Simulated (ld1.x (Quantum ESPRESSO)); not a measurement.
**What one change does to a pseudopotential (californium (Cf), TM)**

ld1.x (Quantum ESPRESSO) 7.5 input, shortened:

```
&input
   title='Cf', zed=98., rel=1, dft='PBE', iswitch=3,
   config='[Rn] 5f10 6d0.5 7s1.5 7p0'
 /
 &inputp
   pseudotype=2, tm=.true., lloc=3,
   nlcc=.true., rcore=0.90
 /
4
7S  1  0   1.50   0.00  3.55  3.55  0.0
6P  2  1   6.00   0.00  2.00  2.00  0.0
6D  3  2   0.50   0.00  4.20  4.20  0.0
5F  4  3  10.00   0.00  1.55  1.55  0.0
 &test
   configts(1)='5f10 6p6 6d0.5 7s1.5 7p0'
 /
```

Change: all radii but the core radius scaled by about 0.97 (s 3.44, p 1.94, d 4.08, f 1.50 bohr).

Cutoffs: the cutoffs (Ry, on a coarse ladder) from which the occupation-weighted sum of valence levels, in a spherical-Bessel basis at the reference potential, stays within 10 and 1 mRy of its value at 400 Ry; they do not see the model core or the augmentation charge, which bear on the density cutoff. Errors are all-electron minus pseudo energies relative to the spin-unpolarised reference configuration.

**Question.** How do hardness, ghosts and transferability respond?

**Answer.** The potential gets neither clearly harder nor softer (140 Ry and 180 Ry → 140 Ry and 180 Ry); both files keep a bound ghost (d, p, s); of the 7 tests that both files solve, the error grows in 2 and shrinks in 1 by more than 15 % and 0.3 meV (median size 2.6 → 2.3 meV).

```tsv
quantity	base	changed
cutoff, loose	140 Ry	140 Ry
cutoff, tight	180 Ry	180 Ry
loose cutoff by channel (10 mRy a level)	s 6 Ry, p 21 Ry, d 8 Ry, f 110 Ry	s 6 Ry, p 25 Ry, d 8 Ry, f 110 Ry
bound ghosts	s, p, d	s, p, d
error for 5f10 6p6 6d0 7s2 7p0, meV [ΔE -1.60 eV]	+2.6	+2.3
error for 5f10 6p6 6d0 7s1 7p0, meV [ΔE 4.99 eV]	-0.2	-0.9
error for 5f10 6p6 6d0 7s0 7p0, meV [ΔE 17.32 eV]	-26	-27
error for 5f10 6p6 6d0 7s1.5 7p0, meV [ΔE 1.02 eV]	+1.9	+1.5
error for 5f11 6p6 6d0 7s0 7p0, meV [ΔE 5.35 eV]	-202	-204
error for 5f10 6p6 6d1 7s1 7p0, meV [ΔE 1.60 eV]	-1.6	-1.8
error for 5f10 6p5 6d0 7s2 7p0, meV [ΔE 27.46 eV]	-47	-57
```

 A true bound ghost makes a file unfit for plane-wave use even where its test errors are small: the radial tests pick states by their node count and pass the ghost by.

Timing: of two timed runs behind this, the shorter needed 2.6 s of wall time and the longer 3.9 s, on one thread (processor not recorded).
